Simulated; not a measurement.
The holmium ion Ho+, configuration [Xe] 4f11 6s1 (the NIST ground configuration).

Calculated with a radial shooting solver on a logarithmic mesh with Libxc functionals: scalar-relativistic Kohn-Sham, PBEsol, spin-polarised, spherical densities, finite nucleus; open shells are filled with parallel spins first (spin-orbit coupling, left out, can overturn this in heavy ions); Fermi nuclear charge, rms radius 5.2022 fm.

Energy parts (eV):
| part | energy |
|---|---|
| total | -343160.11 |
| kinetic | 371022.66 |
| electron-nucleus | -840610.82 |
| Hartree | 133667.90 |
| exchange-correlation | -7239.86 |

Orbitals (lengths in bohr, moments of r in powers of bohr; r(90%) holds 90 % of the orbital's charge):
1s up: occ. 1; eigenvalue (eV) -55471.65; <r^4> 9.264e-07; r(90%) 0.0376; <1/r> 76.01; <r> 0.02075
1s down: occ. 1; eigenvalue (eV) -55471.64; <r^4> 9.264e-07; r(90%) 0.0376; <1/r> 76.01; <r> 0.02075
2s up: occ. 1; eigenvalue (eV) -9284.499; <r^4> 0.0001448; r(90%) 0.136; <1/r> 17.68; <r> 0.08812
2s down: occ. 1; eigenvalue (eV) -9284.455; <r^4> 0.0001448; r(90%) 0.136; <1/r> 17.68; <r> 0.08812
2p up: occ. 3; eigenvalue (eV) -8228.138; <r^4> 0.0001095; r(90%) 0.127; <1/r> 16.38; <r> 0.07808
2p down: occ. 3; eigenvalue (eV) -8228.104; <r^4> 0.0001095; r(90%) 0.127; <1/r> 16.38; <r> 0.07808
3s up: occ. 1; eigenvalue (eV) -2078.871; <r^4> 0.005508; r(90%) 0.337; <1/r> 6.512; <r> 0.2300
3s down: occ. 1; eigenvalue (eV) -2077.632; <r^4> 0.005500; r(90%) 0.337; <1/r> 6.514; <r> 0.2299
3p up: occ. 3; eigenvalue (eV) -1755.968; <r^4> 0.005804; r(90%) 0.343; <1/r> 6.095; <r> 0.2290
3p down: occ. 3; eigenvalue (eV) -1754.733; <r^4> 0.005794; r(90%) 0.342; <1/r> 6.097; <r> 0.2289
3d up: occ. 5; eigenvalue (eV) -1345.600; <r^4> 0.004571; r(90%) 0.324; <1/r> 5.780; <r> 0.2080
3d down: occ. 5; eigenvalue (eV) -1344.650; <r^4> 0.004560; r(90%) 0.323; <1/r> 5.782; <r> 0.2078
4s up: occ. 1; eigenvalue (eV) -416.5478; <r^4> 0.1346; r(90%) 0.746; <1/r> 2.750; <r> 0.5190
4s down: occ. 1; eigenvalue (eV) -413.9278; <r^4> 0.1347; r(90%) 0.746; <1/r> 2.749; <r> 0.5190
4p up: occ. 3; eigenvalue (eV) -310.2442; <r^4> 0.1779; r(90%) 0.801; <1/r> 2.519; <r> 0.5502
4p down: occ. 3; eigenvalue (eV) -307.6579; <r^4> 0.1781; r(90%) 0.801; <1/r> 2.518; <r> 0.5504
4d up: occ. 5; eigenvalue (eV) -166.5990; <r^4> 0.2793; r(90%) 0.897; <1/r> 2.222; <r> 0.5965
4d down: occ. 5; eigenvalue (eV) -164.0511; <r^4> 0.2809; r(90%) 0.898; <1/r> 2.220; <r> 0.5970
5s up: occ. 1; eigenvalue (eV) -57.5421; <r^4> 5.012; r(90%) 1.84; <1/r> 1.041; <r> 1.273
5s down: occ. 1; eigenvalue (eV) -56.2117; <r^4> 5.121; r(90%) 1.85; <1/r> 1.034; <r> 1.280
5p up: occ. 3; eigenvalue (eV) -32.8918; <r^4> 10.88; r(90%) 2.24; <1/r> 0.8627; <r> 1.514
5p down: occ. 3; eigenvalue (eV) -31.8505; <r^4> 11.05; r(90%) 2.25; <1/r> 0.8562; <r> 1.522
4f up: occ. 7; eigenvalue (eV) -10.6494; <r^4> 3.322; r(90%) 1.47; <1/r> 1.610; <r> 0.8399
6s up: occ. 1; eigenvalue (eV) -9.3660; <r^4> 325.9; r(90%) 5.25; <1/r> 0.3456; <r> 3.621
4f down: occ. 4; eigenvalue (eV) -8.4050; <r^4> 4.104; r(90%) 1.53; <1/r> 1.586; <r> 0.8638
6s down: occ. 0; eigenvalue (eV) -8.2791; <r^4> 329.3; r(90%) 5.26; <1/r> 0.3467; <r> 3.620

The highest occupied level is 4f down at -8.405 eV. Spin moment in Bohr magnetons: 4. For comparison, the ionisation energy in NIST's Atomic Spectra Database is 11.78 eV (semi-empirical). In exact Kohn-Sham theory the highest level is minus the ionisation energy, but local and semilocal functionals leave it too shallow, through self-interaction and a potential that decays too fast; potentials with the right tail come closer.

The calculation behind this needed 0.3 s of wall time on one thread (processor not recorded).
